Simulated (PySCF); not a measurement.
# Levels of Ra⁵¹⁺ from EOM-EA-GCCSD

Reference: closed-shell Ra⁵²⁺, [Kr]; one electron is added. Calculated with PySCF 2.14, two-component X2C-1e with screened spin-orbit coupling, an uncontracted even-tempered set (18 s from 3.4 bohr⁻², ratio 2.6; 16 p from 4.4 bohr⁻², ratio 2.6; 11 d from 4.4 bohr⁻², ratio 2.6; 5 f from 4.6 bohr⁻², ratio 2.8); frozen [Ar] 3d10; the 114 highest virtual spinors dropped; of the others 74 kept and the rest restored at second order. No Breit or QED terms. Binding energies in eV.

```tsv
level	Koopmans	second order	EOM-CCSD
4d3/2	2876.6	2878.4	2878.3
4d5/2	2827.2	2828.9	2828.8
```

For comparison, the ionisation energy of Ra⁵¹⁺ is 2876 ± 4 eV (theoretical estimate listed by NIST; NIST Atomic Spectra Database, ionization energies).
